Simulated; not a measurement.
The numbers below are computed, except where a source is named.
Question: Es54+, configuration [Kr] 4d9 (the NIST ground configuration). Level of theory: non-relativistic Kohn-Sham, LB94 model potential, spin-polarised, spherical densities, point nucleus; open shells are filled with parallel spins first (spin-orbit coupling, left out, can overturn this in heavy ions); relativity is left out, which matters for an element this heavy (a radial shooting solver on a logarithmic mesh with Libxc functionals). Some entries of the table are withheld. Estimate them.

| orbital | occ. | eigenvalue (hartree) | <r^2> (bohr^2) |
|---|---|---|---|
| 1s down | 1 | -4410.369 | 0.0003108 |
| 1s up | 1 | -4410.365 | 0.0003108 |
| 2s up | 1 | -861.1632 | 0.004742 |
| 2s down | 1 | -861.1324 | 0.004742 |
| 2p up | 3 | -838.6698 | 0.003473 |
| 2p down | 3 | -838.6532 | 0.003473 |
| 3s up | 1 | -295.6524 | 0.02752 |
| 3s down | 1 | -295.6520 | 0.02752 |
| 3p up | 3 | -284.7781 | 0.02497 |
| 3p down | 3 | -284.7681 | 0.02497 |
| 3d up | 5 | -264.5553 | 0.01873 |
| 3d down | 5 | -264.5206 | 0.01873 |
| 4s up | 1 | -138.5335 | 0.1059 |
| 4s down | 1 | -138.4410 | 0.1059 |
| 4p up | 3 | (1) | 0.1033 |
| 4p down | 3 | (2) | 0.1033 |
| 4d up | 5 | -124.1902 | 0.09567 |
| 4d down | 4 | -124.1083 | 0.09564 |
| 5s up | 0 | -80.89908 | 0.2987 |
| 5s down | 0 | -80.85561 | 0.2989 |
| 5p up | 0 | -78.37261 | 0.2998 |
| 5p down | 0 | -78.33042 | 0.3000 |

Answer: 
(1) 4p up eigenvalue (hartree): -133.4185
(2) 4p down eigenvalue (hartree): -133.3272

Timing: the calculation behind this took 0.19 s of wall time on one thread (processor not recorded).
